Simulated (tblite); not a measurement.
A geometry optimisation, step by step.

Species: C4H13BN2Si.
Numbering: `[CH3:1][CH2:2][Si@H:3]1[NH:4][BH:5][CH2:6][CH2:7][NH:8]1` (hydrogens: H9, H10, H11 on C1; H12, H13 on C2; H14 on Si3; H15 on N4; H16 on B5; H17, H18 on C6; H19, H20 on C7; H21 on N8)

Computed with GFN2-xTB (tblite), gas phase: L-BFGS steps from a force-field or distance-geometry start until the largest atomic force falls under 0.01 eV/Å. 8 of its 162 geometries are shown.

Step 0: E = -653.8410 eV, largest atomic force 2.431 eV/Å
```
atom  x, y, z in Å  |  force x, y, z in eV/Å
C1      3.216    0.531    0.176    0.669   0.109   0.381
C2      2.020   -0.179    0.756    0.412  -0.791   1.392
Si3     0.483   -0.015   -0.240   -1.888   0.318  -0.135
N4     -0.309   -1.598   -0.301   -1.297   0.742   1.917
B5     -1.802   -1.573   -0.144    1.536  -1.091   0.282
C6     -2.681   -0.296    0.121   -0.547  -0.575  -0.463
C7     -1.977    1.007   -0.141   -0.503   1.045   0.074
N8     -0.687    1.133    0.509    1.684   0.341  -1.036
H9      2.957    1.533   -0.202    0.197  -0.578  -0.056
H10     3.662   -0.122   -0.590   -0.114   0.711   0.108
H11     3.943    0.667    0.998   -0.024  -0.015  -0.601
H12     2.263   -1.274    0.822   -0.120   0.993   0.271
H13     1.843    0.212    1.788    0.122  -0.482  -0.634
H14     0.782    0.464   -1.598   -0.028  -0.228  -0.190
H15     0.113   -2.191    0.456   -0.646   0.223  -1.561
H16    -2.364   -2.621   -0.088    0.303   0.163   0.001
H17    -3.141   -0.349    1.142    0.535   0.080  -0.737
H18    -3.539   -0.348   -0.590    0.272   0.108   0.500
H19    -1.825    1.109   -1.233   -0.455   0.142   0.204
H20    -2.624    1.831    0.246    0.350  -0.198  -0.441
H21    -0.342    2.097    0.268   -0.457  -1.018   0.724
```

Step 23: E = -654.9845 eV, largest atomic force 0.179 eV/Å
```
atom  x, y, z in Å  |  force x, y, z in eV/Å
C1      3.235    0.561    0.219    0.045   0.016   0.005
C2      2.038   -0.136    0.855    0.044  -0.007   0.017
Si3     0.477   -0.030   -0.222    0.004  -0.125   0.024
N4     -0.432   -1.518   -0.119    0.010  -0.043   0.017
B5     -1.817   -1.599   -0.035    0.056  -0.104   0.034
C6     -2.692   -0.283    0.087    0.101  -0.011  -0.036
C7     -2.013    1.053   -0.218    0.127   0.080   0.011
N8     -0.664    1.123    0.330    0.086  -0.084   0.093
H9      2.985    1.569   -0.105   -0.044  -0.009   0.023
H10     3.584    0.005   -0.648   -0.062   0.031  -0.044
H11     4.065    0.633    0.919    0.019  -0.027   0.037
H12     2.297   -1.185    1.001   -0.011  -0.017  -0.013
H13     1.882    0.267    1.855   -0.110   0.097  -0.042
H14     0.859    0.069   -1.649    0.045   0.069  -0.016
H15     0.102   -2.374   -0.131   -0.040   0.014  -0.046
H16    -2.350   -2.649    0.001    0.043   0.021   0.007
H17    -3.053   -0.254    1.120   -0.072  -0.007  -0.064
H18    -3.569   -0.378   -0.557   -0.067   0.118   0.117
H19    -1.976    1.211   -1.303   -0.091  -0.042  -0.063
H20    -2.597    1.867    0.217   -0.039   0.054  -0.012
H21    -0.370    2.065    0.535   -0.044  -0.023  -0.049
```

Step 46: E = -655.0204 eV, largest atomic force 0.059 eV/Å
```
atom  x, y, z in Å  |  force x, y, z in eV/Å
C1      3.205    0.580    0.244    0.005   0.014  -0.018
C2      2.010   -0.115    0.879    0.007  -0.018   0.009
Si3     0.493   -0.090   -0.258   -0.017   0.056  -0.006
N4     -0.446   -1.560   -0.196    0.032   0.020   0.011
B5     -1.827   -1.612   -0.042    0.030  -0.017  -0.006
C6     -2.668   -0.277    0.126    0.002   0.024   0.005
C7     -1.973    1.038   -0.228   -0.003   0.027  -0.002
N8     -0.622    1.082    0.311   -0.023   0.007  -0.023
H9      2.966    1.616    0.021    0.014   0.034   0.003
H10     3.477    0.093   -0.689    0.020  -0.010  -0.013
H11     4.073    0.563    0.902   -0.020  -0.005   0.006
H12     2.287   -1.143    1.108    0.005  -0.030   0.006
H13     1.788    0.367    1.830   -0.020  -0.019   0.006
H14     0.902    0.056   -1.676    0.028  -0.021   0.015
H15     0.064   -2.427   -0.273   -0.025   0.011  -0.001
H16    -2.372   -2.651    0.017   -0.009  -0.038  -0.014
H17    -2.969   -0.234    1.177    0.000   0.005   0.006
H18    -3.596   -0.332   -0.447   -0.008   0.015   0.026
H19    -1.957    1.158   -1.321   -0.017  -0.025   0.016
H20    -2.539    1.879    0.187    0.001   0.000  -0.011
H21    -0.306    2.025    0.480   -0.002  -0.032  -0.017
```

Step 69: E = -655.0331 eV, largest atomic force 0.030 eV/Å
```
atom  x, y, z in Å  |  force x, y, z in eV/Å
C1      3.195    0.597    0.305   -0.005   0.001   0.009
C2      1.990   -0.137    0.881    0.007   0.009  -0.008
Si3     0.502   -0.088   -0.297   -0.002  -0.006   0.011
N4     -0.455   -1.547   -0.231    0.002  -0.013  -0.002
B5     -1.835   -1.605   -0.065    0.004  -0.005   0.005
C6     -2.643   -0.268    0.219    0.018  -0.008  -0.006
C7     -1.990    1.024   -0.270   -0.007  -0.001   0.004
N8     -0.616    1.113    0.196   -0.002   0.017   0.004
H9      2.968    1.652    0.163   -0.006  -0.014   0.000
H10     3.472    0.182   -0.661    0.001  -0.001   0.025
H11     4.057    0.522    0.968   -0.019  -0.002   0.001
H12     2.269   -1.173    1.075    0.013   0.018  -0.018
H13     1.738    0.302    1.847   -0.009  -0.013  -0.005
H14     0.977   -0.001   -1.697    0.002  -0.003  -0.022
H15     0.046   -2.414   -0.353   -0.008   0.005  -0.020
H16    -2.386   -2.644   -0.085    0.005  -0.009   0.021
H17    -2.755   -0.198    1.304   -0.008   0.004   0.022
H18    -3.655   -0.311   -0.186   -0.020  -0.005  -0.015
H19    -2.038    1.058   -1.368    0.009   0.000   0.000
H20    -2.543    1.888    0.113    0.002   0.007   0.001
H21    -0.305    2.065    0.296    0.024   0.017  -0.005
```

Step 92: E = -655.0391 eV, largest atomic force 0.031 eV/Å
```
atom  x, y, z in Å  |  force x, y, z in eV/Å
C1      3.172    0.620    0.367   -0.008   0.001   0.007
C2      1.967   -0.175    0.852   -0.010  -0.004  -0.008
Si3     0.509   -0.095   -0.362    0.016  -0.011  -0.021
N4     -0.464   -1.542   -0.299    0.007  -0.012   0.007
B5     -1.827   -1.599   -0.027   -0.010   0.003   0.009
C6     -2.613   -0.253    0.283   -0.011  -0.016   0.003
C7     -1.984    1.020   -0.281   -0.015  -0.012  -0.002
N8     -0.590    1.129    0.120    0.005  -0.007   0.002
H9      2.911    1.668    0.243    0.010   0.012  -0.004
H10     3.519    0.243   -0.592   -0.017   0.002  -0.007
H11     3.998    0.555    1.074   -0.002   0.003   0.017
H12     2.266   -1.214    0.994    0.018   0.003  -0.005
H13     1.667    0.197    1.832    0.008  -0.007   0.002
H14     1.002   -0.026   -1.758    0.000   0.000   0.008
H15     0.024   -2.407   -0.470   -0.010  -0.003   0.008
H16    -2.375   -2.639    0.009   -0.001   0.002   0.003
H17    -2.672   -0.152    1.371    0.016  -0.002  -0.009
H18    -3.645   -0.306   -0.070    0.004   0.007   0.000
H19    -2.080    1.008   -1.375    0.006   0.018  -0.024
H20    -2.521    1.898    0.091    0.000   0.019   0.010
H21    -0.271    2.084    0.152   -0.006   0.005   0.006
```

Step 115: E = -655.0430 eV, largest atomic force 0.063 eV/Å
```
atom  x, y, z in Å  |  force x, y, z in eV/Å
C1      3.138    0.685    0.397    0.009   0.017  -0.007
C2      1.983   -0.218    0.811    0.004   0.011  -0.012
Si3     0.515   -0.148   -0.390   -0.003   0.010   0.018
N4     -0.487   -1.574   -0.279    0.009  -0.004  -0.021
B5     -1.852   -1.597   -0.013    0.029   0.001   0.055
C6     -2.608   -0.232    0.278   -0.031   0.009  -0.006
C7     -1.956    1.029   -0.288   -0.013   0.003  -0.002
N8     -0.555    1.102    0.093   -0.004   0.010  -0.010
H9      2.814    1.721    0.326    0.001  -0.030   0.015
H10     3.531    0.389   -0.574   -0.028  -0.005  -0.008
H11     3.952    0.630    1.119   -0.011   0.015  -0.013
H12     2.350   -1.242    0.875    0.011  -0.008   0.006
H13     1.663    0.064    1.813   -0.011  -0.021   0.028
H14     0.998   -0.125   -1.791   -0.008   0.015  -0.002
H15    -0.019   -2.454   -0.424    0.011  -0.011   0.002
H16    -2.419   -2.623    0.065   -0.007  -0.007  -0.029
H17    -2.660   -0.134    1.368   -0.001   0.035  -0.052
H18    -3.643   -0.260   -0.072    0.002  -0.009   0.016
H19    -2.068    1.037   -1.382   -0.005  -0.033   0.007
H20    -2.468    1.917    0.099    0.022   0.000   0.016
H21    -0.216    2.050    0.123    0.024   0.000   0.001
```

Step 138: E = -655.0511 eV, largest atomic force 0.021 eV/Å
```
atom  x, y, z in Å  |  force x, y, z in eV/Å
C1      3.016    0.797    0.476    0.000  -0.004   0.002
C2      2.016   -0.317    0.758    0.009  -0.005   0.004
Si3     0.533   -0.249   -0.423    0.004  -0.009   0.019
N4     -0.522   -1.628   -0.254    0.001  -0.002  -0.005
B5     -1.882   -1.581    0.033    0.002   0.004   0.008
C6     -2.569   -0.176    0.313   -0.005   0.002  -0.003
C7     -1.888    1.036   -0.321   -0.007  -0.002  -0.005
N8     -0.473    1.068    0.012   -0.006  -0.004  -0.001
H9      2.547    1.771    0.590    0.006  -0.002   0.017
H10     3.389    0.722   -0.543    0.010  -0.001  -0.005
H11     3.866    0.746    1.155   -0.006  -0.005  -0.008
H12     2.521   -1.277    0.654    0.005   0.006  -0.009
H13     1.689   -0.248    1.796   -0.007   0.003  -0.002
H14     1.009   -0.288   -1.826   -0.008  -0.001  -0.014
H15    -0.099   -2.532   -0.394    0.015   0.010  -0.001
H16    -2.500   -2.579    0.111    0.003   0.000   0.008
H17    -2.569   -0.032    1.398   -0.004  -0.004   0.004
H18    -3.617   -0.175    0.007   -0.008   0.009   0.001
H19    -2.037    1.002   -1.410    0.001   0.002  -0.013
H20    -2.349    1.958    0.049    0.000  -0.002  -0.005
H21    -0.091    2.000   -0.027   -0.004   0.004   0.006
```

Step 161: E = -655.0532 eV, largest atomic force 0.008 eV/Å
```
atom  x, y, z in Å  |  force x, y, z in eV/Å
C1      3.001    0.815    0.503   -0.001   0.001   0.001
C2      2.036   -0.343    0.720   -0.005  -0.006   0.001
Si3     0.532   -0.254   -0.431   -0.002  -0.001  -0.004
N4     -0.527   -1.628   -0.231   -0.001  -0.001   0.002
B5     -1.883   -1.573    0.070    0.002  -0.002  -0.004
C6     -2.574   -0.161    0.305    0.000   0.000   0.000
C7     -1.879    1.033   -0.348   -0.001   0.002   0.002
N8     -0.469    1.064    0.009    0.001   0.002   0.002
H9      2.513    1.764    0.713    0.002   0.002   0.002
H10     3.348    0.834   -0.527    0.000   0.001  -0.005
H11     3.870    0.730    1.154    0.003  -0.002  -0.001
H12     2.567   -1.278    0.541    0.005  -0.001  -0.001
H13     1.725   -0.357    1.764   -0.003   0.003   0.007
H14     0.976   -0.300   -1.845    0.001   0.002  -0.001
H15    -0.103   -2.535   -0.347    0.004   0.003   0.001
H16    -2.497   -2.568    0.192   -0.003  -0.002   0.002
H17    -2.594    0.007    1.386    0.000   0.004  -0.003
H18    -3.617   -0.165   -0.018    0.001  -0.003  -0.002
H19    -2.008    0.971   -1.438    0.000   0.002   0.001
H20    -2.342    1.966   -0.010    0.000   0.001   0.003
H21    -0.086    1.996   -0.008   -0.003  -0.003  -0.005
```

Question: Summarise the path.

Answer: The energy falls by 27.95 kcal/mol from step 0 to step 161; nine tenths of that is first reached at step 14. It falls at every step. The largest force goes from 2.431 to 0.008 eV/Å. Among the bonds N4–B5 changes most, from 1.502 to 1.391 Å; the atoms move by 0.551 Å rms after alignment.

The cost below is that of the whole relaxation. The run took 2.3 s of wall time on one thread, Arm Neoverse N1 (aarch64), no GPU (shared host).
